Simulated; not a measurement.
Results at the PBE0-D4/def2-TZVP geometry: size of the dipole moment (PBE/def2-TZVPP) 0.25 D; HOMO–LUMO gap (ωB97M-V/def2-TZVPP) 14.84 eV; zero-point energy (PBE0-D4/def2-TZVP) 40.0 kJ/mol.

Which molecule gave them?
A. `FC(F)(F)Cl`
B. `FC(F)(F)Br`
C. `FC/C=C/Br`
D. `ClC(Cl)I`

A. The others give `ClC(Cl)I`: 0.88, 10.01, 49.9; `FC(F)(F)Br`: 0.22, 12.80, 38.3; `FC/C=C/Br`: 1.51, 11.18, 167.4.

Wall-clock times of runs on species here: PBE0-D4/def2-TZVP vibrational analysis (4 runs), 26 s to 1.9 min each. They ran on 2 to 4 threads of AMD EPYC 7B13 or Arm Neoverse V2 (where recorded). Some shared hosts; development build.
